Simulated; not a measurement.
Ac29+, 60 electrons, occupied as [Kr] 4d10 4f14. Method: Dirac Kohn-Sham, PBE, spin-unpolarised, spherical densities, point nucleus; computed with a radial shooting solver on a logarithmic mesh with Libxc functionals.

Unscreened Slater integrals over Kohn-Sham orbitals (cm^-1). Large and small components are both included. Empty in this configuration: 5s1/2.

| integral | value |
|---|---|
| F0(4f7/2,4f7/2) | 547590 |
| F2(4f7/2,4f7/2) | 284790 |
| F4(4f7/2,4f7/2) | 184470 |
| F6(4f7/2,4f7/2) | 134500 |
| F0(4f7/2,4f5/2) | 551080 |
| F2(4f7/2,4f5/2) | 286170 |
| F4(4f7/2,4f5/2) | 185270 |
| G2(4f7/2,4f5/2) | 283750 |
| G4(4f7/2,4f5/2) | 183770 |
| G6(4f7/2,4f5/2) | 133990 |
| F0(4f7/2,4d5/2) | 533940 |
| F2(4f7/2,4d5/2) | 266460 |
| F4(4f7/2,4d5/2) | 172960 |
| G1(4f7/2,4d5/2) | 288880 |
| G3(4f7/2,4d5/2) | 193430 |
| G5(4f7/2,4d5/2) | 140340 |
| F0(4f7/2,4d3/2) | 541630 |
| F2(4f7/2,4d3/2) | 271240 |
| G3(4f7/2,4d3/2) | 198050 |
| G5(4f7/2,4d3/2) | 143340 |
| F0(4f7/2,5s1/2) | 363360 |
| G3(4f7/2,5s1/2) | 43716 |
| F0(4f5/2,4f5/2) | 554660 |
| F2(4f5/2,4f5/2) | 287670 |
| F4(4f5/2,4f5/2) | 186150 |
| F0(4f5/2,4d5/2) | 537080 |
| F2(4f5/2,4d5/2) | 266810 |
| F4(4f5/2,4d5/2) | 172810 |
| G1(4f5/2,4d5/2) | 286650 |
| G3(4f5/2,4d5/2) | 192050 |
| G5(4f5/2,4d5/2) | 139360 |
| F0(4f5/2,4d3/2) | 544920 |
| F2(4f5/2,4d3/2) | 271790 |
| G1(4f5/2,4d3/2) | 298200 |
| G3(4f5/2,4d3/2) | 198640 |
| F0(4f5/2,5s1/2) | 364320 |
| G3(4f5/2,5s1/2) | 42827 |
| F0(4d5/2,4d5/2) | 528580 |
| F2(4d5/2,4d5/2) | 269800 |
| F4(4d5/2,4d5/2) | 182380 |
| F0(4d5/2,4d3/2) | 535660 |
| F2(4d5/2,4d3/2) | 272640 |
| G2(4d5/2,4d3/2) | 270880 |
| G4(4d5/2,4d3/2) | 183170 |
| F0(4d5/2,5s1/2) | 361800 |
| G2(4d5/2,5s1/2) | 44271 |
| F0(4d3/2,4d3/2) | 543160 |
| F2(4d3/2,4d3/2) | 276140 |
| F0(4d3/2,5s1/2) | 363840 |
| G2(4d3/2,5s1/2) | 41955 |
| F0(5s1/2,5s1/2) | 304250 |

Cost: the calculation behind this took 0.16 s of wall time on one thread (processor not recorded).
